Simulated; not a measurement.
Values are calculated unless marked as measured or tabulated.
Species: Ne I. Configuration: [Ne]. Code: a radial shooting solver on a logarithmic mesh with Libxc functionals. Model: non-relativistic Kohn-Sham, Tao-Mo meta-GGA, spin-polarised, spherical densities, point nucleus; meta-GGA in the generalised Kohn-Sham scheme.

X-ray form factor f0, the Fourier transform of the density (f0(0) = 10):

sin(theta)/lambda (1/angstrom),f0 (electrons)
0.05,9.823
0.1,9.328
0.15,8.604
0.2,7.757
0.25,6.881
0.3,6.042
0.4,4.603
0.5,3.538
0.6,2.801
0.8,1.981
1,1.613
1.25,1.379
1.5,1.216
2,0.926

Timing: the calculation behind this took 0.12 s of wall time on one thread (processor not recorded).
